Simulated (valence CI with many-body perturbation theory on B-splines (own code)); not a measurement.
# Level structure of No⁵³⁺

Level of theory: configuration interaction combined with many-body perturbation theory (CI+MBPT): three valence electrons over a frozen Dirac-Fock core [Kr] 4d10, a basis of 8 s, 8 p, 9 d, 9 f, 6 g, 3 h, 2 i functions for each j, with the one-electron correlation potential Σ1, the two-electron term Σ2, the three-electron term Σ3, Breit, model QED; selected CI, second order for the rest (own B-spline code, finite nucleus).

No measured spectrum was set against this ion. As an estimate, large intervals hold to a few tenths of a per cent, small ones and those within an open d or f shell to about a per cent. Core correlation moves these levels by up to 8700 cm⁻¹, and in measured spectra 5 to 20 % of such shifts remained as error; rates that hang on mixing are uncertain with them. Only levels of the ground parity were solved; by the run's estimate the other parity begins above the list, which can be wrong where configurations are misplaced.

Levels 1 to 41 of 41, with energies above the lowest level, (4f5/2^3) J=9/2. "Leading %" is the weight of the configuration and term that name the level; weights of strongly mixed levels are sums over their largest components and can fall short. In the jj column 3d3/2^4 stands for four electrons in 3d with j = 3/2. Lifetimes count E1, E2, E3, M1 and M2 decay at the calculated energies, and are blank where another channel may lead or the interval is too uncertain; long ones can be off by a factor of two.

| No. | Configuration | Term | J | E (cm⁻¹) | Leading % | Lifetime | g | Leading jj |
| --- | --- | --- | --- | --- | --- | --- | --- | --- |
| 1 | 4f3 | 4I° | 9/2 | 0 | 58 |  | 0.814 | 4f5/2^3 (98 %) |
| 2 | 4f3 | 2D° | 3/2 | 69569 | 44 |  | 0.803 | 4f5/2^3 (98 %) |
| 3 | 4f3 | 4G° | 5/2 | 114790 | 41 | 20.2 ms | 0.805 | 4f5/2^3 (97 %) |
| 4 | 4f3 | 4I° | 11/2 | 197250 | 86 | 4.48 μs | 0.975 | 4f5/2^2 4f7/2 (99 %) |
| 5 | 4f3 | 2G° | 9/2 | 233160 | 35 | 7.35 μs | 0.989 | 4f5/2^2 4f7/2 (98 %) |
| 6 | 4f3 | 2K° | 13/2 | 258280 | 57 | 319 μs | 0.997 | 4f5/2^2 4f7/2 (95 %) |
| 7 | 4f3 | 4F° | 5/2 | 259960 | 64 | 8.22 μs | 0.995 | 4f5/2^2 4f7/2 (99 %) |
| 8 | 4f3 | 4S° | 3/2 | 262570 | 36 | 8.80 μs | 1.256 | 4f5/2^2 4f7/2 (99 %) |
| 9 | 4f3 | 2G° | 7/2 | 263410 | 54 | 28.0 μs | 0.985 | 4f5/2^2 4f7/2 (99 %) |
| 10 | 4f3 | 2L° | 15/2 | 290710 | 48 | 3.78 ms | 1.013 | 4f5/2^2 4f7/2 (96 %) |
| 11 | 4f3 | 4G° | 7/2 | 295470 | 58 | 6.77 μs | 1.061 | 4f5/2^2 4f7/2 (97 %) |
| 12 | 4f3 | 4D° | 1/2 | 315710 | 64 | 9.53 μs | 0.226 | 4f5/2^2 4f7/2 (99 %) |
| 13 | 4f3 | 4D° | 5/2 | 315760 | 38 | 7.00 μs | 1.083 | 4f5/2^2 4f7/2 (98 %) |
| 14 | 4f3 | 4D° | 3/2 | 316750 | 43 | 19.5 μs | 1.039 | 4f5/2^2 4f7/2 (97 %) |
| 15 | 4f3 | 2I° | 11/2 | 318710 | 44 | 120 μs | 1.033 | 4f5/2^2 4f7/2 (98 %) |
| 16 | 4f3 | 2H° | 9/2 | 344290 | 38 | 162 μs | 1.060 | 4f5/2^2 4f7/2 (91 %) |
| 17 | 4f3 | 4I° | 13/2 | 423010 | 68 | 2.81 μs | 1.048 | 4f5/2 4f7/2^2 (96 %) |
| 18 | 4f3 | 4D° | 7/2 | 447130 | 42 | 16.9 μs | 1.215 | 4f5/2^2 4f7/2 (76 %) |
| 19 | 4f3 | 2H° | 9/2 | 459120 | 41 | 3.35 μs | 1.068 | 4f5/2 4f7/2^2 (98 %) |
| 20 | 4f3 | 4I° | 15/2 | 468020 | 49 |  | 1.073 | 4f5/2 4f7/2^2 (91 %) |
| 21 | 4f3 | 2H° | 11/2 | 470050 | 66 | 5.86 μs | 1.092 | 4f5/2 4f7/2^2 (96 %) |
| 22 | 4f3 | 4F° | 7/2 | 472800 | 43 | 4.05 μs | 1.074 | 4f5/2 4f7/2^2 (92 %) |
| 23 | 4f3 | 4S° | 3/2 | 481670 | 40 |  | 1.285 | 4f5/2 4f7/2^2 (98 %) |
| 24 | 4f3 | 2D° | 5/2 | 502720 | 68 | 5.72 μs | 1.167 | 4f5/2 4f7/2^2 (98 %) |
| 25 | 4f3 | 4G° | 9/2 | 504970 | 47 |  | 1.099 | 4f5/2 4f7/2^2 (96 %) |
| 26 | 4f3 | 2P° | 1/2 | 520650 | 64 | 5.90 μs | 0.419 | 4f5/2 4f7/2^2 (99 %) |
| 27 | 4f3 | 2I° | 11/2 | 521400 | 38 | 6.90 μs | 1.082 | 4f5/2 4f7/2^2 (98 %) |
| 28 | 4f3 | 2I° | 13/2 | 527100 | 85 | 10.1 μs | 1.048 | 4f5/2 4f7/2^2 (99 %) |
| 29 | 4f3 | 2L° | 17/2 | 535340 | 100 | 11.1 μs | 1.050 | 4f5/2 4f7/2^2 (100 %) |
| 30 | 4f3 | 2D° | 3/2 | 540850 | 46 | 3.18 μs | 0.999 | 4f5/2 4f7/2^2 (98 %) |
| 31 | 4f3 | 2F° | 5/2 | 553510 | 48 | 2.58 μs | 0.973 | 4f5/2 4f7/2^2 (99 %) |
| 32 | 4f3 | 2F° | 7/2 | 574900 | 35 | 5.26 μs | 1.163 | 4f5/2 4f7/2^2 (83 %) |
| 33 | 4f3 | 2G° | 9/2 | 595840 | 74 |  | 1.068 | 4f5/2 4f7/2^2 (92 %) |
| 34 | 4f3 | 2F° | 7/2 | 619380 | 49 | 7.63 μs | 1.050 | 4f5/2 4f7/2^2 (93 %) |
| 35 | 4f3 | 2K° | 15/2 | 665060 | 49 | 2.77 μs | 1.097 | 4f7/2^3 (95 %) |
| 36 | 4f3 | 2F° | 5/2 | 694480 | 52 |  | 1.008 | 4f5/2 4f7/2^2 (76 %) |
| 37 | 4f3 | 2G° | 9/2 | 696790 | 50 | 2.69 μs | 1.115 | 4f7/2^3 (95 %) |
| 38 | 4f3 | 2H° | 11/2 | 720990 | 51 | 2.64 μs | 1.119 | 4f7/2^3 (97 %) |
| 39 | 4f3 | 2D° | 3/2 | 724430 | 44 | 2.56 μs | 1.103 | 4f7/2^3 (99 %) |
| 40 | 4f3 | 2F° | 5/2 | 811950 | 61 | 2.67 μs | 0.997 | 4f7/2^3 (76 %) |
| 41 | 4f3 | 2F° | 7/2 | 842780 | 63 | 1.89 μs | 1.110 | 4f7/2^3 (92 %) |

The ionisation energy to 4f2 3H_4 of the next ion comes out as 3025.3 eV (NIST: 2950 ± 150 eV (theoretical)). All 41 levels together are meant to be complete up to 876490 cm⁻¹.

The run behind this needed 94 s (wall time) on one thread of Arm Neoverse V1. The host was shared with other jobs, which can slow a run.
